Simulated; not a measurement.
Program: an electronic-structure code.

input.yaml

```yaml
crystal:
  periodic: [false, false, false]
  atoms:
    - { symbol: Ge, position_ang: [-0.013777, 0.181694, 0.156205] }
    - { symbol: H, position_ang: [1.238282, 0.977657, 1.030346] }
    - { symbol: Cl, position_ang: [1.987116, 0.077987, -0.933292] }
    - { symbol: Cl, position_ang: [-1.755853, 1.279195, -0.728723] }
    - { symbol: F, position_ang: [-0.517899, -1.498393, 1.053772] }
basis:
  gaussian: { orbitals: def2-SVP }
hamiltonian:
  xc: pbe
md:
  timestep: 0.25
  n_steps: 25
  ensemble: NVE
  temperature: 400.0
  initial_velocities: maxwell_boltzmann
  seed: 577892
  friction: 0.01
```

Command:

```bash
$ dft run input.yaml --threads 2 --pin off --max-ram 3072MiB --backend cpu --events-out ev --progress --plain --runs-dir out
```

Does this input run?

The input was rejected before any iteration.

```
Error: YAML parse error: error: line 16 column 13: unknown variant `NVE`, expected one of nve, nve_milne, nvt_langevin, nvt_nose_hoover, npt_langevin
  --> <input>:16:13
   |
14 |   timestep: 0.25
15 |   n_steps: 25
16 |   ensemble: NVE
   |             ^ unknown variant `NVE`, expected one of nve, nve_milne, nvt_langevin, nvt_nose_hoover, npt_langevin
17 |   temperature: 400.0
18 |   initial_velocities: maxwell_boltzmann
```

The PBE/def2-SVP dynamics run behind this (5 atoms in its input) lasted 0.02 s of wall time on 2 threads of Arm Neoverse V1. The host was shared with other jobs. The program was a development build.
